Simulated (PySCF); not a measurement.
Löwdin shares of the frontier orbitals

Hf(C5H4BH2)Cl3, C5H6BCl3Hf (singlet state).
Z-matrix (Å and degrees, PBE0-D3(BJ)/def2-SVP geometry), rows numbered from 1:
```
Hf
C   1  2.4709
B   2  1.5377  1  116.52
C   2  1.4375  1   74.12  3  -123.89
C   4  1.4029  1   75.14  2   116.00
C   5  1.4289  1   73.62  4   115.52
C   6  1.4032  1   72.48  5   115.52
H   3  1.2067  2  119.77  1    89.43
H   3  1.2065  2  119.70  1   -91.32
H   4  1.0897  1  117.53  2  -120.60
H   5  1.0900  1  119.00  4  -122.55
H   6  1.0901  1  119.07  5  -121.87
H   7  1.0896  1  117.72  2   120.62
Cl  1  2.3501  2   98.32  4  -178.82
Cl  1  2.3509  2  140.79  4    52.83
Cl  1  2.3491  2   97.10  4   -72.05
```

Theory: TDDFT B3LYP/def2-SVPD, vertical, gas phase, core orbitals frozen in the response, def2 core potentials past Kr (PySCF). Spin–orbit coupling is left out.

Kohn–Sham orbitals with the atoms that hold most of them (Löwdin shares over 4%, at most four atoms; ? is withheld):

```tsv
orbital	ε (eV)	atoms
LUMO+2	-1.82	Hf1 64%, Cl14 11%, Cl16 11%
LUMO+1	-2.17	Hf1 54%, Cl15 12%, C6 7%, Cl14 6%
LUMO	-2.98	B3 25%, Hf1 23%, C2 12%, C4 6%
HOMO	?	?
HOMO-1	-8.08	?
HOMO-2	-8.86	Cl16 33%, Cl14 33%, Cl15 30%
HOMO-3	-9.30	Cl16 28%, Cl14 26%, Cl15 22%, Hf1 7%
```

Give the leading atoms of the HOMO.

C4 (bonded to 2 C, Hf and H) 18%; C7 (bonded to 2 C, Hf and H) 18%; Cl14 (bonded to Hf) 14%; Cl16 (bonded to Hf) 13%. By element: carbon 36% or more, chlorine 27% or more.

Give the leading atoms of the HOMO-1.

C2 (bonded to B, 2 C and Hf) 21%; Cl15 (bonded to Hf) 19%; C6 (bonded to 2 C, Hf and H) 12%; C5 (bonded to 2 C, Hf and H) 12%. By element: carbon 46% or more, chlorine 19% or more.

What is the HOMO energy, and the HOMO–LUMO gap?

ε(HOMO) = -7.98 eV; the gap is 4.99 eV (0.1835 hartree).

How does S1 compare with the orbital gap of 4.99 eV?

S1 is at 4.15 eV (f = 0.0047), 0.85 eV below the gap, made of HOMO→LUMO (97%). 

Give energy, strength and leading configuration of S1, S2, S3 and S4, and follow the Löwdin shares of the leading atoms from the occupied to the empty orbital.

- S1 (4.15 eV, f 0.0047), HOMO→LUMO (97%): C4 18% → 6%, C7 18% → at most 6%, B3 at most 13% → 25%, Hf1 at most 13% → 23%; the Löwdin share of hafnium is at most 13% in HOMO and 23% in LUMO
- S2 (4.42 eV, f 0.092), HOMO-1→LUMO (89%): C2 21% → 12%, Cl15 19% → at most 6%, B3 at most 13% → 25%, Hf1 at most 13% → 23%; the Löwdin share of hafnium is at most 13% in HOMO-1 and 23% in LUMO
- S3 (4.87 eV, f 0.034), HOMO→LUMO+1 (86%): C4 18% → at most 7%, C7 18% → at most 7%, Hf1 at most 13% → 54%, Cl15 at most 13% → 12%; the Löwdin share of hafnium is at most 13% in HOMO and 54% in LUMO+1 (ligand-to-metal charge transfer by this measure)
- S4 (4.91 eV, f 0.0048), HOMO-1→LUMO+1 (85%): C2 21% → at most 7%, Cl15 19% → 12%, Hf1 at most 13% → 54%; the Löwdin share of hafnium is at most 13% in HOMO-1 and 54% in LUMO+1 (ligand-to-metal charge transfer by this measure)

Time and hardware: the TDDFT B3LYP/def2-SVPD run behind this (16 atoms in its input) took 8.9 min (wall time) on one thread of Arm Neoverse V1, with a peak memory of 1.5 GiB. The host was shared with other jobs.
